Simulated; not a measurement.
`CO[SiH](N)S` → `NS` + `CO[SiH]` at 600 K and 1 bar (silylene formation by 1,1-elimination).

Gas-phase electronic energies from the program, PBE0-D4/def2-TZVP geometries. CBS: MP2 limit from def2 TZ/QZ plus the TZ coupled-cluster correction, frozen cores. This one scheme is used for every species. One conformer a species, not always the lowest.

```tsv
species	CCSD(T)/CBS energy (Eh)	H − E (kJ/mol)	S (J/(mol·K))
`CO[SiH](N)S`	-859.09823	301.3	482.3
`NS`	-454.25783	122.3	286.8
`CO[SiH]`	-404.67988	167.6	334.2
```

H − E and S are ideal-gas, rigid-rotor, harmonic terms from PBE0-D4/def2-TZVP, for one conformer and one mirror image of each species. 1 Eh = 2625.50 kJ/mol, R = 8.31446 J/(mol·K).

By hand: ΔE, ΔH, ΔS and ΔG.

ΔE = (-454.25783) + (-404.67988) − (-859.09823) = 0.16052 Eh = 421.4 kJ/mol. Δ(H − E) = 122.3 + 167.6 − 301.3 = -11.4, so ΔH = 410.0 kJ/mol. ΔS = 286.8 + 334.2 − 482.3 = 138.7 J/(mol·K). ΔG = 410.0 − 600 × (138.7)/1000 = 326.8 kJ/mol.

By hand: the equilibrium constant, and the temperature at which ΔG would vanish if ΔH and ΔS stayed fixed.

log₁₀ K = −ΔG/(RT ln 10) = -28.4. ΔG = 0 at ΔH/ΔS = 2956 K, far beyond where these terms or the molecules hold.

The number of gas molecules changes by +1, which sets the sign of ΔS. A doubt of 5 kJ/mol in ΔE shifts log₁₀ K by 0.4 here. Other conformers and mirror images would add mixing entropy, several J/(mol·K) or more a flexible species. These are equilibria of isolated gas molecules and say nothing of rates. Largest T1 diagnostic: 0.015 (customary marks: 0.02 for closed shells, 0.045 for open ones).

Wall times of runs on species here (5 to 12 atoms): PBE0-D4/def2-TZVP relaxation (3 runs), 5.5 to 22 s each; PBE0-D4/def2-TZVP vibrational analysis (3 runs), 9 to 72 s each. They ran on 2 to 4 threads of AMD EPYC 7R13 or AMD EPYC 9R45 (where recorded). Some hosts were shared, and the program was a development build.
